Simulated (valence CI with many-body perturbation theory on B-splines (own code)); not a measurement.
# Energy levels of Rn14+

Level of theory: configuration interaction combined with many-body perturbation theory (CI+MBPT): four valence electrons over a frozen Dirac-Fock core [Xe] 4f14, a basis of 7 s, 7 p, 8 d, 6 f, 4 g, 1 h functions for each j, with the one-electron correlation potential Σ1 (screened to all orders), the two-electron term Σ2, the three-electron term Σ3, Breit, model QED; selected single and double excitations, second order for the rest, scaled by the run's own slope (own B-spline code, finite nucleus).

No measured spectrum was set against this ion. As an estimate, terms of the open shell hold to 2 to 4 % of their energy, and close levels can change places. Excitations out of the core, of the other parity, are not computed and may begin above about 60.5 eV (a cautious bound); beyond it only levels of the ground parity were kept, without lifetimes.

Levels 46 to 72 of 72, with energies above the lowest level, (5d3/2^4) J=0. "Leading %" is the weight of the configuration and term that name the level; weights of strongly mixed levels are sums over their largest components and can fall short. In the jj column 3d3/2^4 stands for four electrons in 3d with j = 3/2.

```
No.  Configuration  Term  J  E (cm⁻¹)  Leading %               Leading jj  Second component      g
 46          5d³6s    ³P  0    615310         99  5d3/2^2 5d5/2 6s (99 %)                         
 47          5d³6s    ⁵P  3    630300         68  5d3/2^2 5d5/2 6s (69 %)     21 % 5d³6s ³D  1.532
 48          5d³6s    ⁵F  4    640720         42  5d3/2 5d5/2^2 6s (85 %)     27 % 5d³6s ³G  1.177
 49          5d³6s    ³P  2    641560         40  5d3/2^2 5d5/2 6s (83 %)     23 % 5d³6s ³F  1.201
 50          5d³6s    ⁵F  5    644240         51  5d3/2 5d5/2^2 6s (86 %)     36 % 5d³6s ³H  1.217
 51          5d³6s    ³F  3    645530         44  5d3/2 5d5/2^2 6s (94 %)     37 % 5d³6s ³G  0.991
 52          5d³6s    ³F  4    653060         51  5d3/2 5d5/2^2 6s (98 %)     38 % 5d³6s ³H  1.058
 53          5d³6s    ³D  2    653370         35  5d3/2 5d5/2^2 6s (96 %)     31 % 5d³6s ⁵P  1.340
 54          5d³6s    ³P  1    654230         41  5d3/2 5d5/2^2 6s (95 %)     28 % 5d³6s ⁵P  1.482
 55          5d³6s    ³H  6    659430         99  5d3/2 5d5/2^2 6s (99 %)                    1.166
 56          5d³6s    ³P  1    660310         54  5d3/2 5d5/2^2 6s (96 %)     24 % 5d³6s ³D  1.159
 57          5d³6s    ³D  3    662120         54  5d3/2 5d5/2^2 6s (73 %)     26 % 5d³6s ³F  1.282
 58          5d³6s    ³P  0    662740         99  5d3/2 5d5/2^2 6s (99 %)                         
 59          5d³6s    ¹H  5    665810         62  5d3/2 5d5/2^2 6s (97 %)     35 % 5d³6s ³H  1.018
 60          5d³6s    ³F  2    667580         28  5d3/2 5d5/2^2 6s (84 %)     24 % 5d³6s ¹D  1.081
 61          5d³6s    ³F  3    669170         43  5d3/2 5d5/2^2 6s (93 %)     42 % 5d³6s ³D  1.234
 62          5d³6s    ³F  4    672830         83  5d3/2 5d5/2^2 6s (96 %)      9 % 5d³6s ³G  1.215
 63          5d³6s    ³F  2    674230         34  5d3/2 5d5/2^2 6s (95 %)     34 % 5d³6s ¹D  0.993
 64          5d³6s    ¹F  3    678680         70  5d3/2 5d5/2^2 6s (92 %)     14 % 5d³6s ³F  1.015
 65          5d³6s    ³G  5    693640         55        5d5/2^3 6s (91 %)     22 % 5d³6s ⁵F  1.204
 66          5d³6s    ³P  2    695150         42  5d3/2 5d5/2^2 6s (60 %)     31 % 5d³6s ³D  1.288
 67          5d³6s    ³D  1    696670         56  5d3/2 5d5/2^2 6s (76 %)     26 % 5d³6s ¹P  0.777
 68          5d³6s    ¹G  4    701230         34        5d5/2^3 6s (96 %)     31 % 5d³6s ³F  1.072
 69          5d³6s    ³D  2    719540         48        5d5/2^3 6s (62 %)     29 % 5d³6s ¹D  1.198
 70          5d³6s    ³D  1    719600         62        5d5/2^3 6s (76 %)     19 % 5d³6s ¹P  0.780
 71          5d³6s    ³D  3    730260         65        5d5/2^3 6s (88 %)     12 % 5d³6s ¹F  1.285
 72          5d³6s    ¹D  2    735830         52        5d5/2^3 6s (87 %)     17 % 5d³6s ³D  1.026
```

The run behind this needed 6.2 min (wall time) on one thread of Intel Xeon at 2.3 GHz. The host was shared with other jobs, which can slow a run.
